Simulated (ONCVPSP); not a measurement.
# Building the ONCV potential for Pb (PBEsol, non-relativistic).

Input for ONCVPSP 4.0.1:

```
# ATOM AND REFERENCE CONFIGURATION
# atsym  z   nc   nv     iexc    psfile
  Pb 82.00   12    3  -116133      upf
#
#   n    l    f
    1    0    2.00
    2    0    2.00
    2    1    6.00
    3    0    2.00
    3    1    6.00
    3    2   10.00
    4    0    2.00
    4    1    6.00
    4    2   10.00
    4    3   14.00
    5    0    2.00
    5    1    6.00
    5    2   10.00
    6    0    2.00
    6    1    2.00
#
# PSEUDOPOTENTIAL AND OPTIMIZATION
# lmax
    2
#
#   l,   rc,      ep,       ncon, nbas, qcut
    0    1.15    0.00    4    7    6.90
    1    2.50    0.00    4    8    3.90
    2    1.15    0.00    4    8    7.10
#
# LOCAL POTENTIAL
# lloc, lpopt,  rc(5),   dvloc0
    2    5    1.15    0.00
#
# VANDERBILT-KLEINMAN-BYLANDER PROJECTORs
# l, nproj, debl
    0    2    0.40
    1    2    1.30
    2    0    3.20
#
# MODEL CORE CHARGE
# icmod, fcfact, rcfact
    3    3.50    1.10
#
# LOG DERIVATIVE ANALYSIS
# epsh1, epsh2, depsh
   -2.00    5.00    0.02
#
# OUTPUT GRID
# rlmax, drl
    6.00    0.01
#
# TEST CONFIGURATIONS
# ncnf
    4
# nvcnf
#   n    l    f
    3
    5    2   10.00
    6    0    2.00
    6    1    1.00
#
    3
    5    2   10.00
    6    0    2.00
    6    1    0.00
#
    3
    5    2   10.00
    6    0    1.00
    6    1    0.00
#
    3
    5    2    9.00
    6    0    2.00
    6    1    3.00
#
```

Command:

```bash
oncvpspnr.x < Pb.dat > Pb.out
```

The program printed (shortened: citation, most of the input echo, consistency checks and plot data are left out):

```
ONCVPSP  (Optimized Norm-Conservinng Vanderbilt PSeudopotential)
scalar-relativistic version 4.0.1

#   n    l    f        energy (Ha)
    1    0    2.00    -2.9021687E+03
    2    0    2.00    -4.8897615E+02
    2    1    6.00    -4.7091314E+02
    3    0    2.00    -1.1655425E+02
    3    1    6.00    -1.0795138E+02
    3    2   10.00    -9.1879768E+01
    4    0    2.00    -2.5776115E+01
    4    1    6.00    -2.2001177E+01
    4    2   10.00    -1.5028582E+01
    4    3   14.00    -5.5811632E+00
    5    0    2.00    -4.2038305E+00
    5    1    6.00    -2.9380623E+00
    5    2   10.00    -8.9825012E-01
    6    0    2.00    -3.4972325E-01
    6    1    2.00    -1.3615629E-01

Reference configufation results
  iterations    20
  all-electron total energy (Ha)   -1.95231473D+04

Begin loop to  construct optimized pseudo wave functions
and semi-local pseudopoentials for all angular momenta

   Wellstate for l =  0  n =  7
     eigenvalue =   0.0503
     asymptotic potential =   0.5503
     half-point radius = 13.4501

Calculating optimized projector #   1

 for l=   0

    Fraction of norm inside rc  0.047361
    Optimizing pswf for qcut=   6.91 a_B^-1,  ecut=  23.84 Ha
    Residual kinetic energy error=  7.53D+00 Ha
 ERROR pspot:  first pseudo wave function has node,          program will stop
 ERROR pspot: try changing psp parameters for this l
```

oncvpspnr.x prints “scalar-relativistic version” in its banner although the run is non-relativistic.

The run stopped because the optimised pseudo-wave of the first projector has a node, so the radial equation cannot be inverted for a potential.

The run took about 0.99 s on one core of a shared server CPU.
